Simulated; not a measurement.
A set of 12 reactions (group exchange), with CCSD(T)/CBS values in kJ/mol:

| reaction | ΔE |
| --- | --- |
| `B[Se][GeH2][NH2]` + `[SiH3][SiH3]` → `B[Se][SiH2][SiH3]` + `[NH2][GeH3]` | 6.2 |
| `C[CH2][Al]([CH3])[Cl]` + `NCSS` → `[CH3][Al]([SH])[Cl]` + `CCSCN` | -110.1 |
| `CN([SiH3])P` + `C=C=C(C)F` → `CC(F)=C=C[SiH3]` + `CNP` | 44.1 |
| `[OH][GaH][CH2]S` + `F[SiH3]` → `[OH][GaH][SiH2]F` + CH₃SH | -9.7 |
| `C=CCC=O` + `[F][GaH2]` → `O=[CH][GaH][F]` + `C=CC` | 13.2 |
| `FC(F)[O][GeH3]` + `OC#CCO` → `OC#[C][GeH3]` + `OCOC(F)F` | 30.6 |
| `C[CH2][Al]([CH3])[Cl]` + BH₃ → `[BH2][Al]([CH3])[CH2]C` + HCl | 207.4 |
| `C=CCC=O` + `[SiH3]O[SiH3]` → `C=C[SiH2]O[SiH3]` + `CC=O` | -41.6 |
| `CC([SiH3])S` + `BF` → `CC([SiH3])BF` + H₂S | -67.0 |
| `[OH][GaH][CH2]S` + `N=C[SiH3]` → `N=C([SiH3])CS` + `[OH][GaH2]` | 10.3 |
| `O[CH2][GaH][Br]` + `O=CO[SiH3]` → `[SiH3][O][GaH][Br]` + `O=CCO` | -77.6 |
| `[AlH2][CH2][SiH2]CCl` + `[CH3][InH2]` → `ClC[CH2][InH2]` + `[AlH2][CH2][SiH3]` | 16.9 |

Isolated molecules relaxed with PBE0-D4/def2-TZVP; ΔE leaves out vibrations. CCSD(T)/CBS adds triple-zeta CCSD(T) − MP2 to the extrapolated MP2 energy (def2 sets, frozen cores). This one scheme is used for every species. Functionals use def2-TZVPP. B3LYP here is the variant with VWN-RPA as its local correlation; programs differ in this. Elements past krypton have def2 core potentials. For Br, Ga, Ge, In, Se outer-core shells are correlated without core-valence functions, which leaves a few kJ/mol of doubt a bond. Scalar relativity is left out up to krypton. One conformer a species, not always the lowest. Close contacts that the SMILES don't draw, and that count in the energies: In···Cl 2.94 Å in `ClC[CH2][InH2]`.

Problem. Give the mean, mean absolute and largest difference (level minus CCSD(T)/CBS, kJ/mol) for: PBE0-D4, B3LYP-D4, ωB97X-V, PBE, PBE0, B3LYP, MP2/def2-TZVPP, SCS-MP2/def2-TZVPP, CCSD/def2-TZVPP, CCSD(T)/def2-TZVPP, HF/def2-QZVPP, MP2/def2-QZVPP, SCS-MP2/def2-QZVPP, HF/CBS(def2). (Best estimate.)

Solution. The program gave:
```tsv
level	mean	mean absolute	largest
PBE0-D4	-0.9	5.8	-12.9
B3LYP-D4	1.1	5.0	11.3
ωB97X-V	0.0	3.6	-9.3
PBE	-1.1	9.4	-18.3
PBE0	-1.0	6.5	-14.8
B3LYP	0.8	6.5	-14.0
MP2/def2-TZVPP	1.5	4.0	10.3
SCS-MP2/def2-TZVPP	1.4	3.6	8.0
CCSD/def2-TZVPP	-0.5	2.8	5.7
CCSD(T)/def2-TZVPP	-0.5	2.4	4.4
HF/def2-QZVPP	1.0	6.5	17.9
MP2/def2-QZVPP	1.8	3.6	11.9
SCS-MP2/def2-QZVPP	1.6	3.3	9.7
HF/CBS(def2)	1.0	6.5	17.9
```

The largest T1 diagnostic in the set is 0.016, for `O=[CH][GaH][F]` (customary mark 0.02).

CCSD(T)/CBS is a level of theory with its own doubt, and the functionals carry their triple-zeta basis error, so these figures describe this set and don't rank the functionals.

Wall times of runs on species here (2 to 15 atoms): PBE0-D4/def2-TZVPP single point (45 runs), 0.2 to 12 s each; B3LYP-D4/def2-TZVPP single point (45 runs), 0.25 to 17 s each; wB97X-V/def2-TZVPP single point (45 runs), 0.45 to 27 s each; MP2/def2-QZVPP single point (36 runs), 7 to 83 s each; CCSD(T)/def2-TZVPP single point (45 runs), 0.25 s to 16 min each; PBE0-D4/def2-TZVP vibrational analysis (42 runs), 1.5 s to 8.9 min each. They ran on 2 to 4 threads of various AMD EPYC, Arm Neoverse and Intel Xeon processors (where recorded). Some hosts were shared, so the times are rough. The program was a development build.
